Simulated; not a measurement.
Values are calculated unless marked as measured or tabulated.
Q: The table gives one normalised radial function P(r) = r R(r) of Hs15+ in [Rn] 5f7 (r in bohr). Code: a radial shooting solver on a logarithmic mesh with Libxc functionals. Model: scalar-relativistic Kohn-Sham, LB94 model potential, spin-polarised, spherical densities, finite nucleus; open shells are filled with parallel spins first (spin-orbit coupling, left out, can overturn this in heavy ions); Fermi nuclear charge, rms radius 5.97 fm (estimated from 0.836 A^(1/3) + 0.57 fm).

| r | P |
|---|---|
| 0.0005383 | 0.0000 |
| 0.000816 | 0.0000 |
| 0.001247 | 0.0001 |
| 0.001905 | 0.0004 |
| 0.002911 | 0.0011 |
| 0.004449 | 0.0033 |
| 0.006744 | 0.0096 |
| 0.01031 | 0.0272 |
| 0.01575 | 0.0730 |
| 0.02406 | 0.1789 |
| 0.03677 | 0.3755 |
| 0.05618 | 0.6047 |
| 0.08517 | 0.5749 |
| 0.1301 | -0.0808 |
| 0.1989 | -0.8635 |
| 0.3039 | -0.2911 |
| 0.4643 | 1.2234 |
| 0.7039 | 1.3393 |
| 1.076 | 0.4290 |
| 1.644 | 0.0363 |
| 2.511 | 0.0005 |

Which n and l does it have? It may be an empty orbital.

A: n = 5, l = 2: the number of nodes gives n - l - 1 = 2, the rise at small r (about r^(l+1), flatter next to the nucleus through relativity) gives l, and the extent must fit the shell. The curve is that of 5d up; the table hardly tells the two spins apart. 5d up: eigenvalue -534.62 eV, 2 radial nodes at r = 0.125, 0.330 bohr, <r> = 0.616 bohr, 90 % of the charge inside 0.882 bohr.

Cost: the calculation behind this took 0.25 s of wall time on one thread (processor not recorded).
